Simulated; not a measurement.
Reactions of `CC(C)Cc1ccccc1`.

Gas-phase electronic energies from the program, PBE0-D4/def2-TZVP geometries. CCSD(T)/CBS is the MP2 limit (def2-TZVPP, def2-QZVPP) plus CCSD(T) − MP2 in def2-TZVPP, frozen cores. This one scheme is used for every species. DFT in def2-TZVPP. One conformer a species, not always the lowest.

```json
{"reaction": "`CC(C)Cc1ccccc1` + `CF` → `FCc1ccccc1` + `CC(C)C`", "B2PLYP (eV)": "-0.09", "PBE-D4 (eV)": "-0.06", "ωB97X-V (eV)": "-0.06"}
{"reaction": "`CC(C)Cc1ccccc1` + CH₃OH → `COC(C)C` + `Cc1ccccc1`", "B2PLYP (eV)": "0.16", "PBE-D4 (eV)": "0.20", "ωB97X-V (eV)": "0.19"}
{"reaction": "`CC(C)Cc1ccccc1` + CH₃SH → `CSC(C)C` + `Cc1ccccc1`", "B2PLYP (eV)": "0.02", "PBE-D4 (eV)": "-0.01", "ωB97X-V (eV)": "0.05"}
{"reaction": "`CC(C)Cc1ccccc1` + H₂S → `SCc1ccccc1` + `CCC`", "B2PLYP (eV)": "0.12", "PBE-D4 (eV)": "0.13", "ωB97X-V (eV)": "0.19"}
{"reaction": "`CC(C)Cc1ccccc1` + `Sc1ccccc1` → `c1ccc(Sc2ccccc2)cc1` + `CC(C)C`", "B2PLYP (eV)": "0.01", "PBE-D4 (eV)": "-0.03", "ωB97X-V (eV)": "0.05"}
{"reaction": "`CC(C)Cc1ccccc1` + NH₃ → `NCc1ccccc1` + `CCC`", "B2PLYP (eV)": "0.37", "PBE-D4 (eV)": "0.40", "ωB97X-V (eV)": "0.42"}
```

(1) Give the CCSD(T)/CBS values in the same order. (Best estimate.)

Largest T1 diagnostic: 0.011, for `c1ccc(Sc2ccccc2)cc1`.

## Answers

(1) The program gave: -0.01, 0.27, 0.05, 0.22, 0.03, 0.50 eV.

Wall times of runs on species here: PBE0-D4/def2-TZVP vibrational analysis (13 runs), 2.9 s to 10 min each. They ran on 2 to 4 threads of various AMD EPYC, Arm Neoverse and Intel Xeon processors (where recorded), plus one NVIDIA H100 GPU for 3 of the runs. Some shared hosts and GPUs; development build.
